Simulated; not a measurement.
Pu, 94 electrons, occupied as [Hg] 5f7 6p5 7s2 (not the ground configuration).

Calculated with a radial shooting solver on a logarithmic mesh with Libxc functionals: Dirac Kohn-Sham, LDA (Slater exchange, Perdew-Wang correlation), spin-unpolarised, spherical densities, finite nucleus; open shells fill j = l - 1/2 first; Fermi nuclear charge, rms radius 5.8948 fm.

Energy parts (eV):
| part | energy |
|---|---|
| total | -806937.57 |
| kinetic | 997948.85 |
| electron-nucleus | -2092340.56 |
| Hartree | 300609.32 |
| exchange-correlation | -13155.18 |

Orbitals (lengths in bohr, moments of r in powers of bohr):
orbital  occ.  eigenvalue (eV)   <1/r>      <r^2>
1s1/2       2        -121778.8   127.2  0.0002469
2s1/2       2        -22931.14   32.32   0.003622
2p1/2       2        -22161.70   32.33   0.002479
2p3/2       4        -17905.22   23.36   0.003640
3s1/2       2        -5825.464   11.74    0.02344
3p1/2       2        -5467.947   11.66    0.02098
3p3/2       4        -4481.835   9.283    0.02707
3d3/2       4        -3907.149   9.190    0.02025
3d5/2       6        -3709.241   8.721    0.02186
4s1/2       2        -1498.913   5.037     0.1082
4p1/2       2        -1335.500   4.933     0.1075
4p3/2       4        -1075.365   4.113     0.1346
4d3/2       4        -812.9245   3.938     0.1332
4d5/2       6        -765.3766   3.772     0.1417
4f5/2       6        -419.6943   3.515     0.1336
4f7/2       8        -407.0705   3.453     0.1377
5s1/2       2        -333.1003   2.255     0.4584
5p1/2       2        -268.2502   2.144     0.4953
5p3/2       4        -204.7613   1.835     0.6223
5d3/2       4        -109.3809   1.610     0.7834
5d5/2       6         -99.9852   1.546     0.8387
5f5/2       6          -1.7297  0.9471      2.925
5f7/2       1          -0.7849  0.9041      3.503
6s1/2       2         -48.2250  0.9352      2.280
6p1/2       2         -29.6880  0.8229      2.902
6p3/2       3         -19.9668  0.6890      3.967
6d3/2       0          -1.8409  0.3836      14.42
6d5/2       0          -1.4326  0.3528      17.17
7s1/2       2          -4.1088  0.3071      18.86
7p1/2       0          -1.5129  0.2278      34.22
7p3/2       0          -0.9413  0.1917      48.06

The highest occupied level is 5f7/2 at -0.785 eV. The configuration is held as typed, so some empty levels lie below it. Summed over all electrons, <r^2> = 98.30 bohr^2, which gives a Langevin (diamagnetic) susceptibility term of -77.9 x 10^-6 cm^3/mol. The density falls to 0.001 e/bohr^3 at r = 5.26 bohr.

Timing: the calculation behind this needed 0.29 s on one thread (processor not recorded).
